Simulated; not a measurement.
Results of a calculation; reference values are marked as such.
Species: Pa3+. Configuration: [Hg] 5f(up 1, down 1) 6p(up 3, down 3) (spins set by hand, not the high-spin state). Level of theory: scalar-relativistic Kohn-Sham, PBE, spin-polarised, spherical densities, point nucleus (a radial shooting solver on a logarithmic mesh with Libxc functionals).

Radial electron density D(r) = 4 pi r^2 rho(r):

| r (bohr) | D(r) (e/bohr) |
|---|---|
| 0.0005511 | 9.408 |
| 0.0006365 | 11.48 |
| 0.000741 | 14.13 |
| 0.0008558 | 17.15 |
| 0.0009883 | 20.75 |
| 0.001151 | 25.26 |
| 0.001329 | 30.30 |
| 0.001547 | 36.50 |
| 0.001786 | 43.28 |
| 0.002063 | 50.96 |
| 0.002402 | 60.04 |
| 0.002774 | 69.46 |
| 0.003204 | 79.50 |
| 0.003729 | 90.48 |
| 0.004307 | 100.8 |
| 0.004974 | 110.5 |
| 0.005791 | 119.5 |
| 0.006688 | 126.0 |
| 0.007785 | 130.1 |
| 0.008991 | 131.0 |
| 0.01038 | 129.1 |
| 0.01209 | 124.7 |
| 0.01396 | 119.7 |
| 0.01612 | 115.8 |
| 0.01877 | 115.6 |
| 0.02168 | 120.9 |
| 0.02503 | 132.0 |
| 0.02914 | 148.5 |
| 0.03366 | 164.5 |
| 0.03918 | 176.1 |
| 0.04525 | 177.6 |
| 0.05226 | 169.0 |
| 0.06084 | 153.9 |
| 0.07026 | 142.6 |
| 0.08115 | 142.1 |
| 0.09447 | 153.9 |
| 0.1091 | 167.5 |
| 0.127 | 169.6 |
| 0.1467 | 153.2 |
| 0.1694 | 126.5 |
| 0.1972 | 106.0 |
| 0.2278 | 105.4 |
| 0.263 | 116.7 |
| 0.3062 | 122.0 |
| 0.3536 | 108.6 |
| 0.4084 | 82.26 |
| 0.4754 | 56.38 |
| 0.5491 | 43.18 |
| 0.6392 | 38.61 |
| 0.7382 | 35.36 |
| 0.8526 | 29.26 |
| 0.9925 | 21.37 |
| 1.146 | 15.47 |
| 1.324 | 11.91 |
| 1.541 | 9.495 |
| 1.78 | 7.294 |
| 2.055 | 4.930 |
| 2.393 | 2.711 |
| 2.763 | 1.265 |
| 3.217 | 0.4549 |
| 3.715 | 0.1385 |
| 4.291 | 0.03341 |
| 4.995 | 0.005772 |
| 5.769 | 0.0008701 |

D(r) has 4 maxima, at r = 0.00878, 0.0431, 0.120, 0.297 bohr, and minima at 0.0176, 0.0761, 0.212 bohr, inside which lie 1.85, 10.88, 30.05 electrons.

Time and hardware: the calculation behind this took 0.47 s on one thread (processor not recorded).
